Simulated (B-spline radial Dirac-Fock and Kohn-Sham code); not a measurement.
## Scattering functions of Ac²²⁺

System: the Ac²²⁺ ion, configuration [Kr] 4d10 4f14 5s2 5p5.

Input of the calculation (task.json; shells as n, l, electrons):

```json
{"items": [{
  "Z": 89,
  "q": 22,
  "cfg": [[1, 0, 2], [2, 0, 2], [2, 1, 6], [3, 0, 2], [3, 1, 6], [3, 2, 10], [4, 0, 2], [4, 1, 6], [4, 2, 10], [4, 3, 14], [5, 0, 2], [5, 1, 5]],
  "A": 227,
  "rrms": 5.6697,
  "do": ["scatter"],
  "s": [0.0, 0.05, 0.1, 0.15, 0.2, 0.25, 0.3, 0.35, 0.4, 0.45, 0.5, 0.6, 0.7, 0.8, 0.9, 1.0, 1.1, 1.2, 1.4, 1.6, 1.8, 2.0, 2.5, 3.0, 3.5, 4.0, 5.0, 6.0],
  "pz": [0, 0.1, 0.2, 0.3, 0.4, 0.5, 0.6, 0.8, 1.0, 1.2, 1.4, 1.6, 1.8, 2.0, 2.5, 3.0, 4.0, 5.0, 7.0, 10.0, 15.0, 20.0, 30.0, 40.0, 60.0, 100.0],
  "hv_scatter": [2000, 5000, 10000, 17479.3, 30000, 200000, 500000, 1000000]
}]}
```

Command: `python xray_run.py task.json out`

The computed values come from a radial atomic solver: relativistic Hartree-Fock (Dirac-Fock) wave functions, averaged over the configuration. f₀ is the Fourier transform of the spherical electron density, S the Waller-Hartree incoherent function, and s = sin θ/λ. The electron scattering factor follows from the Mott-Bethe formula f_e = 0.023934 Å⁻¹·(Z − f₀)/s².

| s (Å⁻¹) | f₀ | S | f_e (Å) |
| --- | --- | --- | --- |
| 0 | 67.000 | 0.000 | – |
| 0.05 | 66.825 | 0.154 | 212.290 |
| 0.1 | 66.307 | 0.605 | 54.312 |
| 0.15 | 65.462 | 1.324 | 25.039 |
| 0.2 | 64.313 | 2.270 | 14.771 |
| 0.25 | 62.896 | 3.391 | 9.996 |
| 0.3 | 61.249 | 4.637 | 7.380 |
| 0.35 | 59.414 | 5.963 | 5.780 |
| 0.4 | 57.436 | 7.331 | 4.722 |
| 0.45 | 55.359 | 8.715 | 3.976 |
| 0.5 | 53.222 | 10.097 | 3.425 |
| 0.6 | 48.912 | 12.807 | 2.665 |
| 0.7 | 44.738 | 15.408 | 2.162 |
| 0.8 | 40.845 | 17.864 | 1.801 |
| 0.9 | 37.300 | 20.149 | 1.528 |
| 1 | 34.115 | 22.258 | 1.314 |
| 1.1 | 31.274 | 24.205 | 1.142 |
| 1.2 | 28.748 | 26.019 | 1.001 |
| 1.4 | 24.519 | 29.350 | 0.787 |
| 1.6 | 21.233 | 32.396 | 0.634 |
| 1.8 | 18.733 | 35.224 | 0.519 |
| 2 | 16.862 | 37.863 | 0.432 |
| 2.5 | 13.861 | 43.575 | 0.288 |
| 3 | 11.765 | 47.866 | 0.205 |
| 3.5 | 9.860 | 50.981 | 0.155 |
| 4 | 8.192 | 53.337 | 0.121 |
| 5 | 5.974 | 56.771 | 0.079 |
| 6 | 4.913 | 59.159 | 0.056 |

f₀ starts at the number of electrons, 67, and has fallen to half at s ≈ 1.02 Å⁻¹. The sum of ⟨r²⟩ over the electrons is 9.496 bohr². For an ion f_e diverges as s goes to zero, because of the net charge.
